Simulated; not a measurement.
Abridged output of a molecular run:

```
Functional definition: HF
1539 factors; integrals over basis functions are off by at most 9.7e-4 eV
mean field evaluation 1: about -22264.6817 eV, gradient 4.3e1 eV
mean field evaluation 2: about -22264.9240 eV, gradient 4.4e1 eV
mean field evaluation 4: about -22268.9554 eV, gradient 3.8e0 eV
mean field evaluation 8: about -22269.0281 eV, gradient 2.3e-1 eV
mean field evaluation 16: about -22269.0284 eV, gradient 1.6e-6 eV
mean field -22269.02835721 eV, -818.3716976378 hartree, gradient 1.6e-6 eV, S^2 0.000000; 0 other end points of the search recorded, 0 dependent functions left out
13 core orbitals not correlated: weight in the atoms' cores, before any rotation towards them, 1.000 or more for the frozen orbitals, at most 0.000 for the correlated occupied ones
reference -22269.02835721 eV, -818.3716976378 hartree; 16, 16 occupied and 232, 232 virtual orbitals, 1539 factors
second order -24.97672499 eV of doubles, -0.00000000 eV of singles
cycle   1  -25.49475002 eV  change   -5.2e-1 eV  update   1.1e-1
cycle   2  -26.06855181 eV  change   -5.7e-1 eV  update   3.2e-2
cycle   3  -26.20860076 eV  change   -1.4e-1 eV  update   1.6e-2
cycle   4  -26.19520411 eV  change    1.3e-2 eV  update   3.2e-3
cycle   5  -26.19327934 eV  change    1.9e-3 eV  update   1.3e-3
cycle   6  -26.19394131 eV  change   -6.6e-4 eV  update   3.8e-4
cycle   7  -26.19376240 eV  change    1.8e-4 eV  update   1.4e-4
cycle   8  -26.19368068 eV  change    8.2e-5 eV  update   4.6e-5
cycle   9  -26.19369730 eV  change   -1.7e-5 eV  update   2.0e-5
perturbative correction -0.81822378 eV, -0.0300691693 hartree
Total energy: -22296.04027828 eV, -819.3643674281 hartree
```

Its atoms:

Z-matrix (Å, degrees):
```
C
Si 1 1.858
H 1 1.093 2 110.7
H 1 1.094 2 110.1 3 -119.5
H 1 1.092 2 111.1 3 120.7
F 2 1.609 1 109.0 3 -57.4
Si 2 2.353 1 112.3 3 -178.2
H 2 1.490 1 110.8 3 60.1
F 7 1.609 2 109.7 1 46.3
H 7 1.486 2 112.7 1 166.5
H 7 1.489 2 110.1 1 -71.8
```

**Question.** Which basis set was used?
A. def2-TZVPP
B. cc-pV(Q+d)Z
C. def2-SVPD
D. def2-TZVPPD

**Answer.** A. It gives 261 functions.

**Question.** Write the keys of the input that set method, charge and spin (a neutral closed shell needs none for the last two).

**Answer.** 
```yaml
correlation: {method: ccsd_t}
```

Wall time of a run on this molecule (11 atoms): CCSD(T)/def2-TZVPP single point, 39 s. It ran on 4 threads of Intel Xeon 6975P-C. The host was shared, and the program was a development build.
